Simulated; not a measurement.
Ir61+, configuration [Ne] 3s2 3p3 4p1 (not the ground configuration).

All-electron calculation, scalar-relativistic Kohn-Sham, revPBE, spin-polarised, spherical densities, finite nucleus; open shells are filled with parallel spins first (spin-orbit coupling, left out, can overturn this in heavy ions); Fermi nuclear charge, rms radius 5.4032 fm. Program: a radial shooting solver on a logarithmic mesh with Libxc functionals.

Energy parts (hartree):
| part | energy |
|---|---|
| total | -13555.2221 |
| kinetic | 15462.4296 |
| electron-nucleus | -30153.8408 |
| Hartree | 1308.7418 |
| exchange-correlation | -172.5528 |

Orbitals (lengths in bohr, moments of r in powers of bohr):
orbital  occ.  eigenvalue (hartree)      <r>
1s up       1             -2979.112  0.01744
1s down     1             -2978.622  0.01743
2s up       1             -664.5978  0.07285
2s down     1             -664.2629  0.07282
2p up       3             -601.7418  0.06537
2p down     3             -601.2477  0.06536
3s up       1             -265.1345   0.1764
3s down     1             -263.5819   0.1766
3p up       3             -246.5916   0.1739
3p down     0             -245.0379   0.1741
4p up       1             -132.5560   0.3331
4p down     0             -131.7381   0.3334

The highest occupied level is 4p up at -3607.0 eV. The configuration is held as typed, so some empty levels lie below it. The density falls to 0.001 e/bohr^3 at r = 0.77 bohr. Summed over all electrons, <r^2> = 0.3464 bohr^2, which gives a Langevin (diamagnetic) susceptibility term of -0.274 x 10^-6 cm^3/mol. The spin density at the nucleus is -123.2 e/bohr^3 (1s -214.5, 2s 13.2, 3s 78.1). The electron density at the nucleus is 1.95e+06 e/bohr^3 (large components only). Spin moment in Bohr magnetons: 4.

Cost: the run behind this took 0.1 s on one thread (processor not recorded).
